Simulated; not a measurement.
The input (input.yaml):

```yaml
crystal:
  periodic: [false, false, false]
  atoms:
    - { symbol: Al, position_ang: [0.08274, -1.54651, 0.284113] }
    - { symbol: Cl, position_ang: [1.958797, -0.174173, 0.524425] }
    - { symbol: H, position_ang: [0.129508, -2.460342, -1.019891] }
    - { symbol: H, position_ang: [-0.573883, -1.887242, 1.686648] }
    - { symbol: B, position_ang: [0.009759, 1.343483, -0.00651] }
    - { symbol: O, position_ang: [-0.686795, 0.141054, -0.440757] }
    - { symbol: Cl, position_ang: [0.558781, 2.453248, -1.320223] }
    - { symbol: Cl, position_ang: [-0.393183, 1.976663, 1.623623] }
    - { symbol: H, position_ang: [-1.085625, 0.153918, -1.331428] }
magnetization:
  spin_polarized: true
basis:
  gaussian: { orbitals: "6-31G" }
hamiltonian:
  xc: b3lyp
md:
  timestep: 0.5
  n_steps: 200
  ensemble: nve
  temperature: 300.0
  initial_velocities: maxwell_boltzmann
  seed: 9578
```

Launched with:

```bash
$ dft run input.yaml --threads 2 --pin off --max-ram 3072MiB --backend cpu --events-out ev --progress --plain --runs-dir out
```

Hardware: 2 threads of Intel(R) Xeon(R) 6975P-C (Granite Rapids), on a shared host.

Roughly how long does this run take, and how much memory?

8.1 min, with a peak of 0.32 GiB, for 201 ionic steps.
